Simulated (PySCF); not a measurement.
Magnetic shielding above rings: a mixed set.

NICS = −σ at a ghost point: NICS(0) at the centroid of the ring atoms, NICS(1) 1 Å to either side along the normal of their mean plane, zz for the tensor component along that normal. Level: GIAO PBE0/pcSseg-1 (PySCF, non-relativistic, gas phase) on the PBE0-D3(BJ)/def2-SVP geometries, one conformer each. Spin–orbit coupling is left out although an atom past zinc is present. Atom numbers follow the mapped SMILES.

Question: Order these rings by mean NICS(1)zz, lowest (most negative) first (ppm).
A. ring C7–C8–C9–C10–C11–C12 in `[CH3:1][N:2]1[CH2:3][CH2:4][CH2:5][CH2:6][c:7]2[cH:8][cH:9][cH:10][cH:11][c:12]21`
B. ring C9–C10–C11–C12–C13–C14 in `[CH3:1][CH2:2][CH2:3][CH2:4][S:5][Si:6]([CH3:7])([CH3:8])[c:9]1[cH:10][cH:11][cH:12][cH:13][cH:14]1`
C. ring C2–C3–C4–C5–C13–C14 in `[CH3:1][c:2]1[cH:3][cH:4][c:5](-[c:6]2[cH:7][c:8]([Cl:9])[n:10]([CH3:11])[n:12]2)[cH:13][cH:14]1`
D. ring C4–C5–B6–N7–C10 in `[CH3:1][CH:2]([CH3:3])[C@H:4]1[CH2:5][BH2-:6][N+:7]([CH3:8])([CH3:9])[CH2:10]1`
E. ring Si3–N4–Si5–N6–Si7–N8 in `[GeH3:1][O:2][SiH:3]1[NH:4][SiH2:5][NH:6][SiH2:7][NH:8]1`

Answer: B (-28.1), A (-26.3), C (-24.8), D (-2.4), E (4.1).

```csv
SMILES,ring,NICS(0),NICS(1),NICS(1)zz,HOMA,rms pucker (Å),ring atoms with four or more neighbours
CCCCS[Si](C)(C)c1ccccc1,6-membered carbocycle; formal bonds all aromatic,-8.0,-11.4,-28.1,0.97,0.00,0
CN1CCCCc2ccccc21,6-membered carbocycle; formal bonds all aromatic,-9.1,-11.1,-26.3,0.95,0.01,0
Cc1ccc(-c2cc(Cl)n(C)n2)cc1,6-membered carbocycle; formal bonds all aromatic,-7.6,-10.4,-24.8,0.97,0.00,0
CC(C)[C@H]1C[BH2-][N+](C)(C)C1,5-membered ring with B and N; formal bonds all single,-5.3,-3.2,-2.4,–,0.19,5
[GeH3][O][SiH]1N[SiH2]N[SiH2]N1,6-membered ring with 3 N and 3 Si; formal bonds all single,-2.9,-1.2,4.1,–,0.21,3
```

NICS(0) gives another order. The isotropic NICS(1) gives the same order. HOMA uses Krygowski's 1993 parameters; it is left out where a ring has a four-coordinate atom, a triple bond, no multiple bond or a kind of bond without parameters. NICS(1) and NICS(1)zz are means over the two faces.

Time and hardware: 5 timed runs behind this (PBE0/pcSseg-1 NMR shielding; inputs of 19 to 34 atoms) needed 44 s to 3 min of wall time each (median 99 s), on 1 to 2 threads of various AMD EPYC and Arm Neoverse processors. The machines were shared with other jobs, which can slow a run.
